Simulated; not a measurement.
Reactions of C$_{2}$H$_{10}$GeSi (`C[CH]([SiH3])[GeH3]`).

Program: an electronic-structure code. Geometries: PBE0-D4/def2-TZVP. ΔE: electronic, gas phase. CBS: MP2 limit from def2 TZ/QZ plus the TZ coupled-cluster correction, frozen cores. This one scheme is used for every species. Functionals use def2-TZVPP. B3LYP here is the variant with VWN-RPA as its local correlation; programs differ in this. For Ge outer-core shells are correlated without core-valence functions, which leaves a few kJ/mol of doubt a bond. Scalar relativity is left out up to krypton. Each species was taken in one conformer, which may not be the lowest. Close contacts that the SMILES don't draw, and that count in the energies: Cl···B 2.08 Å in `BC(C)(F)Cl`; Cl···B 2.11 Å in `B[C](F)(Cl)[GeH3]`.

| reaction | B3LYP-D4 (eV) | CCSD/CBS(def2) (eV) | HF/CBS(def2) (eV) |
| --- | --- | --- | --- |
| `C[CH]([SiH3])[GeH3]` + `C=CN[SiH2]Cl` → `C=C[N]([GeH3])[SiH2]Cl` + `CC[SiH3]` | -0.23 | -0.21 | -0.25 |
| `C[CH]([SiH3])[GeH3]` + `[CH3][Ge]([OH])([OH])[F]` → `[CH3][Ge]([OH])([OH])[GeH3]` + `CC(F)[SiH3]` | 1.34 | 1.54 | 1.55 |
| `C[CH]([SiH3])[GeH3]` + `[SH][GeH3]` → `[GeH3][S][GeH3]` + `CC[SiH3]` | -0.68 | -0.63 | -0.78 |
| `C[CH]([SiH3])[GeH3]` + `O[SiH](Cl)Cl` → `Cl[SiH](Cl)[O][GeH3]` + `CC[SiH3]` | -0.63 | -0.55 | -0.87 |
| `C[CH]([SiH3])[GeH3]` + `N=C(O)F` → `N=C(F)O[SiH3]` + `C[CH2][GeH3]` | -0.71 | -0.71 | -0.93 |
| `C[CH]([SiH3])[GeH3]` → `C[SiH](C)[GeH3]` | -0.89 | -0.82 | -0.80 |
| `C[CH]([SiH3])[GeH3]` + H₂ → `CC[SiH3]` + GeH₄ | -0.39 | -0.35 | -0.69 |
| `C[CH]([SiH3])[GeH3]` → `C[CH2][GeH3]` + `[SiH2]` | 2.36 | 2.38 | 2.14 |
| `C[CH]([SiH3])[GeH3]` + H₂O → `O[CH]([SiH3])[GeH3]` + CH₄ | 0.56 | 0.72 | 0.57 |
| `C[CH]([SiH3])[GeH3]` + `BC(C)(F)Cl` → `B[C](F)(Cl)[GeH3]` + `CC(C)[SiH3]` | 0.40 | 0.42 | 0.42 |

Task: Give the CCSD(T)/CBS values in the same order. (Best estimate.)

Result: The calculation gave: -0.22, 1.54, -0.62, -0.52, -0.68, -0.81, -0.28, 2.44, 0.72, 0.43 eV.

Largest T1 diagnostic: 0.014, for `[SiH2]`.

Wall-clock times of runs on species here (2 to 14 atoms): PBE0-D4/def2-TZVPP single point (24 runs), 0.05 to 13 s each on 2 to 4 threads, plus one NVIDIA H100 GPU for 4 of the runs; PBE0-D4/def2-TZVP vibrational analysis (17 runs), 0.15 s to 3.4 min each on 2 to 4 threads. They ran on various AMD EPYC, Arm Neoverse and Intel Xeon processors (where recorded). Some hosts and some GPUs were shared, so the times are rough. The program was a development build.
